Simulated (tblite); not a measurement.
Compound: C8H9O (doublet state).
Atom-mapped SMILES: `[CH2:1][C:2](=[O:3])[C:4]1=[CH:5][CH2:6][CH:7]=[CH:8][CH2:9]1` (hydrogens: H10, H11 on C1; H12 on C5; H13, H14 on C6; H15 on C7; H16 on C8; H17, H18 on C9)

The geometry is computed with GFN2-xTB (gas phase). This method treats the open shell by occupation alone, without spin polarisation.

Give the optimised bond lengths and angles.

```json
{"bond": "C1–C2", "length (Å)": "1.410", "order": "single"}
{"bond": "C2=O3", "length (Å)": "1.239", "order": "double"}
{"bond": "C2–C4", "length (Å)": "1.492", "order": "single"}
{"bond": "C4=C5", "length (Å)": "1.334", "order": "double"}
{"bond": "C5–C6", "length (Å)": "1.492", "order": "single"}
{"bond": "C6–C7", "length (Å)": "1.495", "order": "single"}
{"bond": "C7=C8", "length (Å)": "1.322", "order": "double"}
{"bond": "C8–C9", "length (Å)": "1.491", "order": "single"}
{"bond": "C4–C9", "length (Å)": "1.497", "order": "single"}
{"bond": "C1–H10", "length (Å)": "1.076", "order": "single"}
{"bond": "C1–H11", "length (Å)": "1.073", "order": "single"}
{"bond": "C5–H12", "length (Å)": "1.082", "order": "single"}
{"bond": "C6–H13, C6–H14", "length (Å)": "1.098", "order": "single"}
{"bond": "C7–H15", "length (Å)": "1.081", "order": "single"}
{"bond": "C8–H16", "length (Å)": "1.081", "order": "single"}
{"bond": "C9–H17, C9–H18", "length (Å)": "1.097", "order": "single"}
```

Bonds in one row agree within 0.01 Å and their mean is given. Orders are formal, as drawn. A selection of angles:
```json
{"angle": "C1–C2–O3", "degrees": "122.3"}
{"angle": "C1–C2–C4", "degrees": "117.9"}
{"angle": "O3–C2–C4", "degrees": "119.7"}
{"angle": "C2–C4–C5", "degrees": "123.0"}
{"angle": "C2–C4–C9", "degrees": "114.2"}
{"angle": "C5–C4–C9", "degrees": "122.6"}
{"angle": "C4–C5–C6", "degrees": "123.8"}
{"angle": "C5–C6–C7", "degrees": "113.1"}
{"angle": "C6–C7–C8", "degrees": "123.4"}
{"angle": "C7–C8–C9", "degrees": "123.6"}
{"angle": "C4–C9–C8", "degrees": "113.5"}
```

Torsions: C1–C2–C4–C5 -30°; C2–C4–C5–C6 -175° (antiperiplanar); C4–C5–C6–C7 1° (synperiplanar); C5–C6–C7–C8 -2° (synperiplanar); C6–C7–C8–C9 1° (synperiplanar); C7–C8–C9–C4 1° (synperiplanar); C2–C4–C9–C8 174° (antiperiplanar). The mirror-image conformer, all signs reversed, is as good.

C8 (carbon bonded to 2 C and H) is planar (angles 123.6°, 120.6° and 115.7°, sum 360.0°, 0.00 Å off the plane of its three neighbours). C1 (carbon bonded to C and 2 H) is almost planar (angles 122.4°, 118.4° and 118.1°, sum 358.9°, 0.07 Å off the plane of its three neighbours). C2 (carbon bonded to 2 C and O) is planar (angles 122.3°, 119.7° and 117.9°, sum 359.9°, 0.03 Å off the plane of its three neighbours). The 6-membered ring C4–C5–C6–C7–C8–C9 has internal angles of 113.1° to 123.8°; it is planar, 0.01 Å rms from its mean plane, widest ring torsion 2°. Of the pairs four or more bonds apart, O3···H17 is among the closest relative to their van der Waals radii: 2.49 Å, 91 % of the sum of Bondi's values. The 8 C–C bonds span 1.322 Å (C7=C8, drawn double) to 1.497 Å (C4–C9, drawn single), a spread of 0.175 Å. C4 (carbon bonded to 3 C) is planar (angles 123.0°, 122.6° and 114.2°, sum 359.8°, 0.03 Å off the plane of its three neighbours).

Point group: C1 (no symmetry element, even within 0.4 Å). Its GFN2-xTB frequencies are all real (lowest 43 cm⁻¹). Torsions: H–C1–C2–O3 3° and 171°, C1–C2–C4–C5 -30°. 3 starts were optimised and ended at 0.00, 0.00 and 0.87 kcal/mol (GFN2-xTB); the lowest of these is shown.

Wall times with 18 atoms in the input: GFN2-xTB geometry optimisation, 0.43 s; GFN2-xTB harmonic vibrations run, 0.65 s. They ran on one thread of Arm Neoverse V1. Each time covers all that its run computed. The hosts were shared, so the times are rough.
